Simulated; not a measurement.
Species: La I. Configuration: [Xe] 5d1 6s2. Calculated with a radial shooting solver on a logarithmic mesh with Libxc functionals: Dirac Kohn-Sham, HCTH/407, spin-unpolarised, spherical densities, point nucleus; open shells are shared between the two j in proportion to 2j + 1.

Radial electron density D(r) = 4 pi r^2 rho(r):

r (bohr)  D(r) (e/bohr)
0.004373          26.03
0.005975          38.27
0.008228          53.07
0.01133           67.12
0.0156            75.44
0.02149           74.37
0.02959           67.88
0.04075           69.21
0.05612           85.50
0.07729           97.82
0.1064            84.54
0.1454            71.55
0.2002            82.74
0.2758            71.08
0.3798            35.07
0.523             32.41
0.7202            30.83
0.9918            14.40
1.366             8.335
1.881             5.491
2.59              2.130
3.567            0.9579
4.873            0.5242
6.711            0.1628
9.242           0.02314
12.73         0.0006905

D(r) has 4 maxima, at r = 0.0176, 0.0773, 0.219, 0.609 bohr, and minima at 0.0342, 0.144, 0.446 bohr, inside which lie 2.03, 11.21, 28.94 electrons.

The calculation behind this needed 0.23 s (wall time) on one thread (processor not recorded).
